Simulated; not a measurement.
Consider the β-hydride elimination: `CC[O][Sb]([SiH3])[Cl]` → `[SiH3][SbH][Cl]` + `CC=O`.

Gas-phase electronic energies from the program, PBE0-D4/def2-TZVP geometries. CBS: MP2 limit from def2 TZ/QZ plus the TZ coupled-cluster correction, frozen cores. This one scheme is used for every species. DFT in def2-TZVPP. def2 core potentials past Kr. For Sb outer-core shells are correlated without core-valence functions, which leaves a few kJ/mol of doubt a bond. One conformer a species, not always the lowest.

CCSD(T)/CBS gives +1.14 eV.

(1) Another level gave +0.94 eV. Which?
A. CAM-B3LYP-D4/def2-TZVPP
B. RPA@PBE/def2-TZVPP
C. BHLYP/def2-TZVPP
D. HF/def2-TZVPP

Largest T1 diagnostic among the species: 0.014.

## Answers

(1) B. RPA@PBE/def2-TZVPP 0.94, CAM-B3LYP-D4 1.07, HF/def2-TZVPP 0.60, BHLYP 0.89 eV.

The D4 term adds +0.22 eV with B3LYP and +0.12 eV with PBE0; it sums over pairs of atoms, weighted by their polarisabilities, and B3LYP, whose exchange is more repulsive, gets the larger term. From BLYP to BHLYP (50 % exact exchange), in def2-TZVPP and without D4, ΔE moves by +0.18 eV.

B3LYP here is the variant with VWN-RPA as its local correlation; programs differ in this.

CCSD(T)/CBS has its own doubt, a few kJ/mol and more with outer-core shells, so smaller differences from it don't rank the levels.

Wall times of runs on species here: PBE0-D4/def2-TZVP vibrational analysis (3 runs), 21 s to 1.8 min each. They ran on 2 to 4 threads of various AMD EPYC and Arm Neoverse processors, plus one NVIDIA H100 GPU for one of the runs. Shared hosts and GPUs; development build.
